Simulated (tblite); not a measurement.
A geometry optimisation, step by step.

Species: C₄H₈B (doublet state).
Atom-mapped SMILES: `[BH2:1][C@H:2]([CH3:3])[C:4]=[CH2:5]` (hydrogens: H6, H7 on B1; H8 on C2; H9, H10, H11 on C3; H12, H13 on C5)
Bond orders are those of one Lewis drawing.

Computed with GFN2-xTB (tblite), gas phase: L-BFGS steps from a force-field or distance-geometry start until the largest atomic force falls under 0.01 eV/Å. 13 of its 141 geometries are shown.

Step 0: E = -373.0558 eV, largest atomic force 2.334 eV/Å
```
atom  x, y, z in Å  |  force x, y, z in eV/Å
B1     -0.922    1.444   -0.276   -1.774  -0.260   0.941
C2     -0.133    0.078   -0.336   -0.039   0.736   0.347
C3     -1.114   -0.996    0.140   -0.587  -0.866   0.160
C4      1.008    0.022    0.573    1.625   0.007  -1.676
C5      2.293   -0.043    0.284   -0.734   0.072   1.719
H6     -1.928    1.474   -0.934    0.776   0.335  -0.071
H7     -0.972    2.072    0.741    0.423  -0.036  -0.667
H8      0.107   -0.116   -1.389    0.531  -0.200   0.082
H9     -2.053   -0.504    0.458    0.331  -0.739  -0.167
H10    -1.263   -1.727   -0.677   -0.384   0.430   0.499
H11    -0.680   -1.571    0.990   -0.410   0.553  -0.485
H12     2.982   -0.083    1.140    0.056   0.031  -0.799
H13     2.669   -0.049   -0.732    0.186  -0.061   0.118
```

Step 12: E = -373.4970 eV, largest atomic force 0.115 eV/Å
```
atom  x, y, z in Å  |  force x, y, z in eV/Å
B1     -1.058    1.387   -0.199   -0.024   0.015   0.058
C2     -0.164    0.094   -0.316    0.015  -0.028  -0.032
C3     -1.152   -1.026    0.142    0.006  -0.016   0.017
C4      1.063    0.056    0.476   -0.003  -0.043  -0.033
C5      2.344   -0.028    0.301    0.013  -0.013   0.018
H6     -1.898    1.565   -0.991    0.034   0.012  -0.054
H7     -0.951    2.100    0.714   -0.008   0.074   0.077
H8      0.124   -0.106   -1.358   -0.055  -0.051  -0.087
H9     -2.107   -0.612    0.465    0.025   0.026   0.025
H10    -1.351   -1.728   -0.663    0.044   0.018  -0.005
H11    -0.719   -1.561    0.982   -0.019  -0.045   0.009
H12     3.053   -0.066    1.115   -0.046   0.062   0.051
H13     2.812   -0.075   -0.686    0.021  -0.011  -0.043
```

Step 23: E = -373.5076 eV, largest atomic force 0.088 eV/Å
```
atom  x, y, z in Å  |  force x, y, z in eV/Å
B1     -1.049    1.387   -0.182   -0.024   0.065  -0.019
C2     -0.175    0.080   -0.329    0.018   0.044  -0.006
C3     -1.155   -1.035    0.148   -0.037  -0.031   0.020
C4      1.065    0.044    0.433    0.033  -0.014   0.035
C5      2.351   -0.021    0.294    0.042   0.005  -0.015
H6     -1.850    1.599   -1.007   -0.020   0.024  -0.010
H7     -0.958    2.095    0.742    0.020  -0.051   0.021
H8      0.063   -0.118   -1.384    0.043  -0.022  -0.073
H9     -2.103   -0.615    0.481   -0.018   0.004   0.020
H10    -1.360   -1.730   -0.660   -0.014  -0.028   0.007
H11    -0.719   -1.579    0.982    0.009  -0.009   0.003
H12     3.027   -0.013    1.138   -0.031   0.014  -0.016
H13     2.858   -0.093   -0.675   -0.022  -0.001   0.032
```

Step 35: E = -373.5117 eV, largest atomic force 0.026 eV/Å
```
atom  x, y, z in Å  |  force x, y, z in eV/Å
B1     -1.042    1.385   -0.191   -0.004  -0.005   0.002
C2     -0.180    0.069   -0.355    0.015   0.021  -0.003
C3     -1.158   -1.039    0.150    0.003   0.016  -0.004
C4      1.058    0.046    0.411    0.004  -0.001   0.010
C5      2.346   -0.009    0.294    0.003   0.000  -0.002
H6     -1.827    1.657   -1.013    0.012  -0.009  -0.007
H7     -0.948    2.037    0.773   -0.011  -0.012   0.002
H8      0.057   -0.143   -1.411   -0.007  -0.009   0.002
H9     -2.096   -0.610    0.502   -0.005   0.002   0.007
H10    -1.386   -1.741   -0.647   -0.008  -0.001   0.004
H11    -0.705   -1.577    0.979   -0.007  -0.007  -0.007
H12     3.003    0.030    1.152    0.005   0.000  -0.008
H13     2.871   -0.104   -0.661    0.001   0.004   0.003
```

Step 47: E = -373.5145 eV, largest atomic force 0.057 eV/Å
```
atom  x, y, z in Å  |  force x, y, z in eV/Å
B1     -1.046    1.358   -0.197   -0.010  -0.013   0.001
C2     -0.160    0.062   -0.358    0.000  -0.028   0.011
C3     -1.169   -1.017    0.158    0.028   0.016  -0.012
C4      1.073    0.045    0.416   -0.010  -0.029   0.029
C5      2.361   -0.001    0.291   -0.005   0.015  -0.004
H6     -1.782    1.656   -1.054   -0.010   0.008  -0.013
H7     -1.028    1.955    0.806   -0.001   0.011   0.001
H8      0.083   -0.176   -1.406   -0.006   0.013   0.006
H9     -2.085   -0.559    0.539    0.047  -0.012  -0.022
H10    -1.438   -1.694   -0.649   -0.020   0.014   0.051
H11    -0.719   -1.585    0.969   -0.010   0.008  -0.035
H12     3.029    0.040    1.139   -0.018  -0.002   0.012
H13     2.875   -0.083   -0.670    0.016  -0.002  -0.026
```

Step 58: E = -373.5155 eV, largest atomic force 0.031 eV/Å
```
atom  x, y, z in Å  |  force x, y, z in eV/Å
B1     -1.049    1.349   -0.199    0.009   0.000  -0.003
C2     -0.155    0.059   -0.360   -0.005  -0.028   0.012
C3     -1.168   -1.012    0.158   -0.013  -0.006   0.011
C4      1.076    0.038    0.419    0.002   0.005   0.007
C5      2.364    0.002    0.291    0.012   0.003  -0.003
H6     -1.772    1.653   -1.064   -0.017   0.001  -0.013
H7     -1.048    1.941    0.807    0.008   0.001   0.001
H8      0.090   -0.179   -1.406    0.000   0.000  -0.012
H9     -2.070   -0.542    0.553    0.002  -0.008   0.011
H10    -1.465   -1.682   -0.644    0.010   0.026   0.001
H11    -0.718   -1.593    0.959    0.003   0.007  -0.017
H12     3.031    0.039    1.141   -0.010  -0.006   0.006
H13     2.879   -0.072   -0.672   -0.002   0.005   0.000
```

Step 70: E = -373.5337 eV, largest atomic force 0.341 eV/Å
```
atom  x, y, z in Å  |  force x, y, z in eV/Å
B1     -1.048    1.334   -0.298    0.069   0.043   0.035
C2     -0.159    0.041   -0.407   -0.014  -0.118   0.047
C3     -1.167   -1.000    0.181   -0.145  -0.206   0.089
C4      1.070   -0.001    0.367    0.034   0.067   0.048
C5      2.363    0.030    0.351    0.047   0.003  -0.029
H6     -1.870    1.531   -1.102   -0.011   0.004  -0.043
H7     -0.954    2.028    0.636   -0.001   0.037   0.013
H8      0.056   -0.278   -1.437    0.042   0.010  -0.040
H9     -1.830   -0.540    0.928    0.224  -0.163  -0.199
H10    -1.782   -1.425   -0.618    0.089   0.108   0.220
H11    -0.603   -1.804    0.670   -0.224   0.178  -0.137
H12     2.945   -0.091    1.260   -0.029   0.050  -0.107
H13     2.974    0.177   -0.550   -0.080  -0.014   0.103
```

Step 82: E = -373.5707 eV, largest atomic force 0.549 eV/Å
```
atom  x, y, z in Å  |  force x, y, z in eV/Å
B1     -0.984    1.326   -0.387   -0.028   0.045   0.030
C2     -0.173   -0.031   -0.415   -0.036   0.028   0.059
C3     -1.184   -1.044    0.201   -0.292  -0.225   0.129
C4      1.055   -0.037    0.358    0.016  -0.061   0.081
C5      2.338    0.115    0.417   -0.082  -0.111  -0.077
H6     -1.828    1.482   -1.179    0.003   0.034  -0.041
H7     -0.823    2.114    0.463    0.028  -0.038  -0.045
H8      0.035   -0.377   -1.442   -0.004  -0.019   0.055
H9     -1.444   -0.738    1.229    0.105  -0.183  -0.471
H10    -2.111   -1.087   -0.399    0.462  -0.005   0.297
H11    -0.735   -2.050    0.238   -0.196   0.425  -0.015
H12     2.880   -0.040    1.343    0.029   0.084  -0.093
H13     2.968    0.367   -0.444   -0.005   0.026   0.091
```

Step 93: E = -373.5962 eV, largest atomic force 0.096 eV/Å
```
atom  x, y, z in Å  |  force x, y, z in eV/Å
B1     -0.959    1.358   -0.402    0.007   0.031   0.048
C2     -0.198   -0.030   -0.352   -0.004   0.023   0.019
C3     -1.193   -1.089    0.196   -0.019   0.035   0.004
C4      1.026   -0.053    0.439    0.020  -0.022   0.002
C5      2.309    0.111    0.438   -0.053   0.029  -0.023
H6     -1.843    1.475   -1.160    0.028  -0.002   0.024
H7     -0.685    2.233    0.323    0.006  -0.023  -0.040
H8      0.039   -0.350   -1.381    0.034   0.002  -0.003
H9     -1.399   -0.897    1.246   -0.005   0.001  -0.012
H10    -2.130   -1.058   -0.352   -0.033   0.009  -0.035
H11    -0.768   -2.083    0.100    0.048  -0.076   0.034
H12     2.908   -0.018    1.331   -0.023   0.006  -0.030
H13     2.890    0.402   -0.443   -0.007  -0.014   0.011
```

Step 105: E = -373.6151 eV, largest atomic force 0.358 eV/Å
```
atom  x, y, z in Å  |  force x, y, z in eV/Å
B1     -0.951    1.432   -0.370    0.019   0.178   0.083
C2     -0.254    0.018   -0.240   -0.008   0.024  -0.036
C3     -1.171   -1.159    0.164   -0.143   0.053  -0.062
C4      0.976   -0.047    0.536    0.107  -0.001  -0.045
C5      2.262    0.079    0.462   -0.073  -0.059  -0.012
H6     -2.007    1.495   -0.880    0.086  -0.032   0.111
H7     -0.406    2.424   -0.024   -0.115  -0.312  -0.132
H8      0.026   -0.155   -1.304    0.008  -0.010   0.097
H9     -1.565   -0.999    1.171    0.106  -0.057  -0.181
H10    -2.011   -1.248   -0.526    0.071   0.047   0.088
H11    -0.611   -2.096    0.147   -0.062   0.093   0.050
H12     2.920   -0.117    1.295   -0.019   0.068   0.074
H13     2.787    0.375   -0.449    0.024   0.007  -0.036
```

Step 117: E = -373.6442 eV, largest atomic force 0.149 eV/Å
```
atom  x, y, z in Å  |  force x, y, z in eV/Å
B1     -0.933    1.416   -0.353    0.020   0.097  -0.046
C2     -0.256   -0.001   -0.237   -0.006  -0.035   0.004
C3     -1.185   -1.171    0.135   -0.062   0.057  -0.089
C4      0.975   -0.046    0.533    0.101  -0.042   0.016
C5      2.258    0.107    0.479   -0.034  -0.067   0.032
H6     -2.061    1.488   -0.658    0.041   0.039   0.060
H7     -0.268    2.373   -0.216   -0.134  -0.052  -0.040
H8      0.037   -0.132   -1.301   -0.014  -0.044  -0.012
H9     -1.551   -1.038    1.149    0.010  -0.032   0.047
H10    -2.041   -1.199   -0.535   -0.031   0.019  -0.015
H11    -0.672   -2.129    0.072    0.075   0.020   0.022
H12     2.884   -0.004    1.351    0.031   0.028   0.026
H13     2.809    0.338   -0.436    0.003   0.013  -0.007
```

Step 128: E = -373.6529 eV, largest atomic force 0.033 eV/Å
```
atom  x, y, z in Å  |  force x, y, z in eV/Å
B1     -0.931    1.418   -0.354   -0.009   0.001  -0.020
C2     -0.249   -0.004   -0.254   -0.014   0.003   0.008
C3     -1.188   -1.166    0.116    0.007   0.011   0.019
C4      0.977   -0.051    0.531   -0.014   0.000  -0.002
C5      2.260    0.099    0.494   -0.008  -0.001   0.001
H6     -2.091    1.496   -0.481    0.010   0.009   0.004
H7     -0.268    2.381   -0.350   -0.011  -0.028  -0.009
H8      0.056   -0.157   -1.311   -0.009   0.012   0.011
H9     -1.561   -1.036    1.129    0.012  -0.007  -0.013
H10    -2.037   -1.194   -0.562   -0.004  -0.008   0.003
H11    -0.666   -2.121    0.065    0.001   0.015  -0.007
H12     2.877    0.013    1.377    0.008  -0.017  -0.003
H13     2.817    0.322   -0.419    0.030   0.010   0.008
```

Step 140: E = -373.6551 eV, largest atomic force 0.009 eV/Å
```
atom  x, y, z in Å  |  force x, y, z in eV/Å
B1     -0.941    1.420   -0.370    0.009  -0.002  -0.001
C2     -0.254    0.002   -0.263   -0.003  -0.004   0.002
C3     -1.181   -1.166    0.118   -0.005  -0.002  -0.003
C4      0.975   -0.048    0.513    0.001  -0.005  -0.002
C5      2.260    0.096    0.508   -0.003   0.006   0.001
H6     -2.104    1.504   -0.440   -0.001  -0.003   0.001
H7     -0.273    2.377   -0.433    0.002   0.000   0.000
H8      0.043   -0.151   -1.322   -0.004  -0.001   0.001
H9     -1.515   -1.057    1.147    0.001   0.004   0.002
H10    -2.055   -1.183   -0.528    0.002   0.000  -0.002
H11    -0.660   -2.119    0.028    0.000   0.002   0.001
H12     2.856   -0.032    1.401    0.000  -0.002  -0.001
H13     2.844    0.356   -0.378   -0.001   0.005   0.000
```

Problem. Summarise the path.

Solution. The energy falls by 57.82 kJ/mol from step 0 to step 140; nine tenths of that is first reached at step 93. It rises by more than 0.2 meV at steps 66, 76, 79, 82 and 99. The largest force goes from 2.334 to 0.009 eV/Å. Among the bonds B1–H6 changes most, from 1.201 to 1.168 Å; the atoms move by 0.682 Å rms after alignment.

Problem. Follow the three bonds and two angles with the largest change from start to end.

Solution. 
| step | E above end (kJ/mol) | largest force (eV/Å) | B1–H6 (Å) | B1–H7 (Å) | C4=C5 (Å) | C2–C4–C5 (°) | B1–C2–C3 (°) |
| --- | --- | --- | --- | --- | --- | --- | --- |
| 0 | 57.82 | 2.334 | 1.201 | 1.197 | 1.318 | 128.8 | 105.9 |
| 6 | 17.78 | 0.268 | 1.171 | 1.172 | 1.294 | 137.6 | 100.6 |
| 12 | 15.26 | 0.115 | 1.168 | 1.164 | 1.296 | 139.4 | 102.0 |
| 18 | 14.50 | 0.067 | 1.170 | 1.168 | 1.296 | 141.2 | 102.3 |
| 24 | 14.15 | 0.091 | 1.169 | 1.169 | 1.295 | 142.6 | 102.6 |
| 30 | 13.89 | 0.056 | 1.168 | 1.167 | 1.295 | 142.9 | 102.4 |
| 37 | 13.82 | 0.022 | 1.169 | 1.167 | 1.295 | 143.0 | 102.4 |
| 43 | 13.72 | 0.057 | 1.169 | 1.169 | 1.295 | 142.6 | 101.3 |
| 49 | 13.51 | 0.035 | 1.168 | 1.167 | 1.295 | 142.0 | 99.4 |
| 55 | 13.49 | 0.019 | 1.169 | 1.168 | 1.295 | 141.9 | 99.2 |
| 61 | 13.42 | 0.041 | 1.168 | 1.168 | 1.295 | 142.2 | 99.1 |
| 67 | 12.11 | 0.171 | 1.171 | 1.168 | 1.295 | 145.5 | 98.3 |
| 73 | 10.55 | 0.229 | 1.170 | 1.169 | 1.292 | 147.4 | 99.9 |
| 79 | 9.68 | 0.735 | 1.169 | 1.174 | 1.295 | 149.3 | 101.5 |
| 85 | 6.98 | 0.361 | 1.170 | 1.172 | 1.292 | 149.0 | 103.6 |
| 91 | 5.93 | 0.059 | 1.170 | 1.166 | 1.293 | 146.6 | 105.3 |
| 97 | 5.37 | 0.069 | 1.170 | 1.170 | 1.292 | 145.6 | 109.8 |
| 103 | 4.13 | 0.087 | 1.168 | 1.169 | 1.293 | 144.2 | 113.4 |
| 110 | 2.87 | 0.099 | 1.170 | 1.169 | 1.293 | 143.4 | 116.9 |
| 116 | 1.26 | 0.139 | 1.169 | 1.168 | 1.293 | 144.0 | 116.6 |
| 122 | 0.40 | 0.054 | 1.171 | 1.170 | 1.294 | 145.4 | 115.5 |
| 128 | 0.21 | 0.033 | 1.169 | 1.170 | 1.293 | 144.8 | 115.5 |
| 134 | 0.11 | 0.034 | 1.167 | 1.169 | 1.293 | 145.4 | 115.9 |
| 140 | 0.00 | 0.009 | 1.168 | 1.169 | 1.292 | 146.5 | 115.9 |

What follows is the cost of the whole relaxation. On an Arm Neoverse V2 with one thread, shared host with 96 logical CPUs at a one-minute load of 68, this took 0.44 s.
